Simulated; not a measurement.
Reaction (substitution at a C–N bond): `C=NC[SiH2]C` + H–F → `C[SiH2]CF` + `C=N`

Computed with an electronic-structure code on PBE0-D4/def2-TZVP structures; ΔE is electronic, products minus reactants. CBS: MP2 limit from def2 TZ/QZ plus the TZ coupled-cluster correction, frozen cores. This one scheme is used for every species. Functionals use def2-TZVPP. HSE06 is defined as in plane-wave codes. Each species was taken in one conformer, which may not be the lowest.

```tsv
level	ΔE (kcal/mol)	difference from CCSD(T)/CBS
revPBE-D4	13.2	-0.3
r2SCAN-D4	11.6	-1.9
B97M-V	10.6	-2.9
r2SCANh-D4	11.9	-1.6
ωB97M-V	10.9	-2.6
B2PLYP	10.9	-2.6
PBE	10.8	-2.7
revPBE	9.4	-4.1
HSE06	11.6	-1.9
CAM-B3LYP	9.0	-4.5
RPA@PBE/def2-TZVPP	10.4	-3.1
CCSD(T)/def2-TZVPP	12.8	-0.7
HF/def2-QZVPP	6.8	-6.7
HF/CBS(def2)	6.8	-6.7
MP2/CBS(def2)	16.6	3.1
CCSD/CBS(def2)	12.6	-0.9
CCSD(T)/CBS	13.5	0
```

Largest T1 diagnostic among the species: 0.012.

In def2-TZVPP, CCSD(T) changes the Hartree–Fock value by +6.1 kcal/mol (the triples alone add +0.9 kcal/mol) and MP2 changes it by +9.2 kcal/mol. Leaving LDA and LC-ωPBE aside and taking each functional with its dispersion term where it has one, the values, not all of them listed here, spread over 3.4 kcal/mol, from ωB97X-V to PBE-QIDH. LDA lies +3.9 kcal/mol from PBE without D4.

CCSD(T)/CBS has its own doubt, a few kJ/mol and more with outer-core shells, so smaller differences from it don't rank the levels.

Wall-clock times of runs on species here (2 to 14 atoms): revPBE-D4/def2-TZVPP single point (4 runs), 0.15 to 2.7 s each; PBE0-D4/def2-TZVP vibrational analysis (4 runs), 1.2 s to 3.1 min each. They ran on 2 to 4 threads of Arm Neoverse V1 or virtual AMD Turin (where recorded). Some hosts were shared, and the program was a development build.
